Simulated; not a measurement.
A set of 12 reactions (ligand exchange), with CCSD(T)/CBS values in kJ/mol:

```json
{"reaction": "`FCB(Cl)O[SiH3]` + `CC(=O)O` → `CC(=O)O[SiH3]` + `OB(Cl)CF`", "ΔE": "19.2"}
{"reaction": "`O[SiH](O)O[SiH2]F` + `C#CO` → `C#CO[SiH2]F` + `O[SiH](O)O`", "ΔE": "22.8"}
{"reaction": "`N[SiH2][SiH](F)S` + H₂S → `F[SiH](S)S` + `N[SiH3]`", "ΔE": "-66.4"}
{"reaction": "`NBBF` + HBr → `NBBr` + `BF`", "ΔE": "-113.3"}
{"reaction": "`BC[SiH](O)F` + CH₃OH → `CO[SiH](O)F` + `BC`", "ΔE": "-98.9"}
{"reaction": "`C[SiH2]C=O` + `C[SiH](S)Cl` → `C[SiH2]S[SiH](C)Cl` + `C=O`", "ΔE": "-88.0"}
{"reaction": "`CO[SiH](C)C` + `CNC` → `CN(C)[SiH](C)C` + CH₃OH", "ΔE": "49.4"}
{"reaction": "`CN([SiH3])[SiH2]O` + `C=C=C(O)Cl` → `C=C=C(Cl)O[SiH3]` + `CN[SiH2]O`", "ΔE": "-32.0"}
{"reaction": "`C[CH]([AlH2])CCl` + `NCS` → `NC[S][AlH2]` + `CCCCl`", "ΔE": "-137.2"}
{"reaction": "`N=C([SiH3])S[SiH3]` + `CC(N)O` → `CC(O)N[SiH3]` + `N=C([SiH3])S`", "ΔE": "5.1"}
{"reaction": "`F[CH2][AlH][SiH3]` + HBr → `F[CH2][AlH][Br]` + SiH₄", "ΔE": "-164.0"}
{"reaction": "`CC#C[S][GeH3]` + `NB(O)F` → `OB(F)[NH][GeH3]` + `CC#CS`", "ΔE": "35.2"}
```

Isolated molecules relaxed with PBE0-D4/def2-TZVP; ΔE leaves out vibrations. CBS: MP2 limit from def2 TZ/QZ plus the TZ coupled-cluster correction, frozen cores. This one scheme is used for every species. Functionals use def2-TZVPP. B3LYP here is the variant with VWN-RPA as its local correlation; programs differ in this. For Br, Ge outer-core shells are correlated without core-valence functions, which leaves a few kJ/mol of doubt a bond. Scalar relativity is left out up to krypton. One conformer a species, not always the lowest.

(1) Give the mean, mean absolute and largest difference (level minus CCSD(T)/CBS, kJ/mol) for: PBE-D4, r2SCAN-D4, PBE0-D4, ωB97X-V, ωB97M-V, r2SCAN, PBE0, B3LYP, CCSD(T)/def2-TZVPP, HF/def2-QZVPP, MP2/def2-QZVPP, SCS-MP2/def2-QZVPP, HF/CBS(def2), MP2/CBS(def2). (Estimate.)

The largest T1 diagnostic in the set is 0.015, for `C=O` (customary mark 0.02).

CCSD(T)/CBS is a level of theory with its own doubt, and the functionals carry their triple-zeta basis error, so these figures describe this set and don't rank the functionals.

Answers

(1) The calculation gave: 
```json
{"level": "PBE-D4", "mean": "6.6", "mean absolute": "7.7", "largest": "18.8"}
{"level": "r2SCAN-D4", "mean": "1.4", "mean absolute": "2.0", "largest": "6.7"}
{"level": "PBE0-D4", "mean": "4.0", "mean absolute": "4.5", "largest": "11.4"}
{"level": "ωB97X-V", "mean": "1.0", "mean absolute": "1.9", "largest": "4.5"}
{"level": "ωB97M-V", "mean": "0.1", "mean absolute": "1.5", "largest": "3.5"}
{"level": "r2SCAN", "mean": "1.5", "mean absolute": "2.3", "largest": "7.2"}
{"level": "PBE0", "mean": "4.0", "mean absolute": "4.4", "largest": "10.8"}
{"level": "B3LYP", "mean": "1.6", "mean absolute": "4.9", "largest": "18.2"}
{"level": "CCSD(T)/def2-TZVPP", "mean": "0.3", "mean absolute": "1.6", "largest": "-3.3"}
{"level": "HF/def2-QZVPP", "mean": "-5.3", "mean absolute": "12.2", "largest": "-22.9"}
{"level": "MP2/def2-QZVPP", "mean": "-3.5", "mean absolute": "4.1", "largest": "-11.1"}
{"level": "SCS-MP2/def2-QZVPP", "mean": "-3.2", "mean absolute": "3.7", "largest": "-9.6"}
{"level": "HF/CBS(def2)", "mean": "-5.3", "mean absolute": "12.2", "largest": "-23.0"}
{"level": "MP2/CBS(def2)", "mean": "-3.6", "mean absolute": "4.8", "largest": "-12.3"}
```

Wall times of runs on species here (2 to 19 atoms): PBE-D4/def2-TZVPP single point (46 runs), 0.2 to 14 s each on 2 to 4 threads, plus one NVIDIA H100 GPU for 3 of the runs; r2SCAN-D4/def2-TZVPP single point (46 runs), 0.45 to 18 s each on 2 to 4 threads, plus one NVIDIA H100 GPU for 3 of the runs; B97M-V/def2-TZVPP single point (37 runs), 0.55 to 23 s each on 2 to 4 threads, plus one NVIDIA H100 GPU for one of the runs; wB97M-V/def2-TZVPP single point (46 runs), 0.7 to 35 s each on 2 to 4 threads, plus one NVIDIA H100 GPU for 3 of the runs; PBE0-D4/def2-TZVP relaxation (46 runs), 0.6 s to 2.6 min each on 2 to 4 threads, plus one NVIDIA H100 GPU for 3 of the runs; PBE0-D4/def2-TZVP vibrational analysis (36 runs), 2.1 s to 4.3 min each on 2 to 4 threads. They ran on various AMD EPYC, Arm Neoverse and Intel Xeon processors (where recorded). Some hosts and some GPUs were shared, so the times are rough. The program was a development build.
